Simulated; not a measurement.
Input (wB97M-V/def2-TZVPD):

Input:
```yaml
crystal:
  periodic: [false, false, false]
  atoms:
    - {symbol: C, position_ang: [-2.17040851, 0.06427607, -0.14639857]}
    - {symbol: C, position_ang: [-1.07614581, 0.08127349, 0.59716402]}
    - {symbol: C, position_ang: [0.12335905, -0.80467037, 0.29270768]}
    - {symbol: C, position_ang: [1.22680525, 0.00047175, -0.17509925]}
    - {symbol: N, position_ang: [2.06692268, 0.67802069, -0.54145599]}
    - {symbol: H, position_ang: [-3.02237308, 0.67771360, 0.11468403]}
    - {symbol: H, position_ang: [-2.27039896, -0.56509096, -1.02265473]}
    - {symbol: H, position_ang: [-0.98700208, 0.70756401, 1.47582907]}
    - {symbol: H, position_ang: [-0.09480565, -1.53563734, -0.49271734]}
    - {symbol: H, position_ang: [0.47493293, -1.35447513, 1.17396353]}
    - {symbol: H, position_ang: [2.80952824, 1.27567544, -0.86915573]}
basis:
  gaussian:
    orbitals: def2-TZVPD
hamiltonian:
  xc: {name: wB97M-V}
total_charge: 1
output: {forces: true}
```

Output:

```
Functional definition: wB97M-V
integrals: 0.18 GiB planned
1181 factors; their error is unknown
integrals: 0.22 GiB planned
436 factors; integrals over basis functions are off by at most 5.9e-6 eV
mean field: 1.89 GiB planned
mean field evaluation 1: about -5718.9204 eV, gradient 6.1e1 eV
mean field evaluation 2: about -5722.7283 eV, gradient 4.3e1 eV
mean field evaluation 4: about -5726.4806 eV, gradient 2.8e0 eV
mean field evaluation 8: about -5726.5070 eV, gradient 5.1e-2 eV
mean field evaluation 16: about -5726.4788 eV, gradient 1.3e-4 eV
mean field -5726.47877040 eV, -210.4442132654 hartree, gradient 5.0e-5 eV, S^2 0.000000; 0 other end points of the search recorded, 0 dependent functions left out
the calculation of the forces begins
reference -5726.47882043 eV, -210.4442151039 hartree; 18, 18 occupied and 221, 221 virtual orbitals, 1181 factors
Total energy: -5726.47882043 eV, -210.4442151039 hartree
Atom 0 at    -2.170409     0.064276    -0.146399 Å, force     0.088907    -0.006680     0.074150 eV/Å
Atom 1 at    -1.076146     0.081273     0.597164 Å, force    -0.060909    -0.003320    -0.065288 eV/Å
Atom 2 at     0.123359    -0.804670     0.292708 Å, force    -0.195856    -0.173682     0.060384 eV/Å
Atom 3 at     1.226805     0.000472    -0.175099 Å, force     0.324155     0.294722    -0.138114 eV/Å
Atom 4 at     2.066923     0.678021    -0.541456 Å, force    -0.214769    -0.191013     0.094774 eV/Å
Atom 5 at    -3.022373     0.677714     0.114684 Å, force     0.028554     0.007567     0.000941 eV/Å
Atom 6 at    -2.270399    -0.565091    -1.022655 Å, force     0.025011    -0.016865     0.010455 eV/Å
Atom 7 at    -0.987002     0.707564     1.475829 Å, force    -0.020889    -0.000877     0.001291 eV/Å
Atom 8 at    -0.094806    -1.535637    -0.492717 Å, force     0.013185     0.041613     0.014444 eV/Å
Atom 9 at     0.474933    -1.354475     1.173964 Å, force    -0.002694     0.045335    -0.047855 eV/Å
Atom 10 at     2.809528     1.275675    -0.869156 Å, force     0.015306     0.003200    -0.005182 eV/Å
Dipole moment:     0.912118     0.118516    -0.210333 e Å
```

It need not be the lowest isomer of its formula.
